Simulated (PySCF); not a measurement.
C₂H₇OSi, charge +1, singlet, at a GFN2-xTB geometry (a state made from the parent by changing its charge). Base run: SVWN5/STO-3G (PySCF).

Input for PySCF:
```python
from pyscf import gto, scf, dft

mol = gto.Mole()
mol.atom = '''
    C     1.679491   -0.766761    0.183277
    Si   -0.013842    0.003422   -0.000573
    C    -1.718840   -0.713433    0.297205
    O     0.129601    1.497829   -0.489672
    H     1.861910   -1.101416    1.204342
    H     1.797713   -1.639542   -0.458690
    H     2.456393   -0.045361   -0.080145
    H    -2.325441   -0.689471   -0.610554
    H    -2.260992   -0.149238    1.058992
    H    -1.679054   -1.749449    0.630904
    H    -0.457451    2.225101   -0.702342
'''
mol.basis = 'sto-3g'
mol.charge = 1
mol.spin = 0
mol.verbose = 4
mol.build()

mf = dft.RKS(mol)
mf.xc = 'lda,vwn'
mf.kernel()
```

The base run was repeated with changes; each row names its change, and settings that it needs were set with it.

| change | ΔE vs base (µEh) | SCF cycles | outcome |
|---|---|---|---|
| base | 0.0 | 10 | converged |
| diis_space = 2 | - | 50 | not converged |
| level_shift = 0.3 (with mf.max_cycle = 100) | 0.0 | 17 | converged |
| level_shift = 0.1 (with mf.max_cycle = 100) | 0.0 | 11 | converged |
| solver = newton | 0.0 | - | converged |
| diis_space = 12 | 0.0 | 10 | converged |
| init_guess = mod_huckel | 0.0 | 12 | converged |
| conv_tol_grad = 1e-3 | 0.0 | 10 | converged |
| conv_tol = 1e-6 | 0.0 | 9 | converged |
| diis = off; damp = 0.3 (with mf.diis_start_cycle = 200; with mf.max_cycle = 150) | - | 150 | not converged |
| conv_tol = 1e-7 | 0.0 | 9 | converged |
| diis_space = 20 | 0.0 | 10 | converged |
| init_guess = vsap | 0.0 | 11 | converged |
